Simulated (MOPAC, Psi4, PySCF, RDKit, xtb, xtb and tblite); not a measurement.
Two geometries of C9H16SSi, SMILES CC(C)(C)C[SiH2]c1cccs1, singlet, relaxed at GFN2-xTB with one dihedral held; other torsions can differ between them too.

Structure A

```
27

C     -2.4166    -1.2694    -0.4552
C     -1.9341     0.1678    -0.2633
C     -2.5532     1.0492    -1.3553
C     -2.3913     0.6807     1.1019
C     -0.4073     0.2436    -0.3837
Si     0.6248    -0.8087     0.8178
C      2.4256    -0.4147     0.4679
C      3.0388    -0.0590    -0.6970
C      4.4312     0.1357    -0.5765
C      4.8720    -0.0747     0.6898
S      3.5915    -0.5135     1.7481
H     -2.0441    -1.6767    -1.3925
H     -2.0694    -1.9026     0.3568
H     -3.5041    -1.3048    -0.4752
H     -3.6396     1.0276    -1.2964
H     -2.2271     2.0816    -1.2462
H     -2.2595     0.7003    -2.3433
H     -2.0159     1.6862     1.2788
H     -2.0305     0.0338     1.8966
H     -3.4781     0.7083     1.1513
H     -0.1352    -0.0429    -1.4029
H     -0.1065     1.2890    -0.2750
H      0.3749    -0.4813     2.2262
H      0.4313    -2.2523     0.6142
H      2.5043     0.0632    -1.6227
H      5.0716     0.4196    -1.3931
H      5.8706     0.0020     1.0722
```

Structure B

```
27

C      1.0683    -0.1466    -2.5790
C     -0.3454    -0.1158    -1.9994
C     -1.1561     0.9654    -2.7236
C     -1.0195    -1.4697    -2.2231
C     -0.3103     0.2211    -0.5015
Si     0.7801    -0.8431     0.6401
C      2.5657    -0.2713     0.5290
C      3.7037    -1.0007     0.7104
C      4.8931    -0.2536     0.5762
C      4.6514     1.0516     0.2925
S      2.9707     1.3820     0.1862
H      1.5755     0.7986    -2.3982
H      1.6545    -0.9426    -2.1243
H      1.0347    -0.3174    -3.6533
H     -1.2218     0.7471    -3.7876
H     -2.1668     1.0196    -2.3238
H     -0.6879     1.9403    -2.6040
H     -2.0236    -1.4713    -1.8043
H     -0.4515    -2.2674    -1.7523
H     -1.0932    -1.6850    -3.2873
H      0.0194     1.2580    -0.3928
H     -1.3342     0.1880    -0.1233
H      0.3189    -0.6442     2.0231
H      0.7690    -2.2791     0.3386
H      3.6847    -2.0529     0.9337
H      5.8797    -0.6688     0.6841
H      5.3556     1.8446     0.1358
```

Which is lower in energy at the level PBE0-D3(BJ)/def2-SVP // GFN2-xTB in Psi4, and by how much?

B is lower, by 1.25 kcal/mol (dihedral C5–Si6–C7–S11: 150° in A, 30° in B).

E(B) − E(A) in kcal/mol at the other levels, on the same two geometries: GFN2-xTB (xtb and tblite) -0.31; MMFF94 // GFN2-xTB (RDKit) 2.12; PBE0/def2-SVP // GFN2-xTB (Psi4) -0.22; PBE/def2-SVP // GFN2-xTB (Psi4) -0.14; PBE-D3(BJ)/def2-SVP // GFN2-xTB (Psi4) -1.17; UFF // GFN2-xTB (RDKit) -0.50; PM3, restricted, heats of formation // GFN2-xTB (MOPAC) 1.59; PM6, restricted, heats of formation // GFN2-xTB (MOPAC) 0.24; GFN1-xTB // GFN2-xTB (xtb) -0.69; restricted B3LYP/6-31G*, spherical d, density fitting // GFN2-xTB (PySCF) 0.61; restricted Hartree-Fock/3-21G, density fitting // GFN2-xTB (PySCF) 0.24; restricted MP2 (frozen core)/3-21G // GFN2-xTB (PySCF) -0.89.
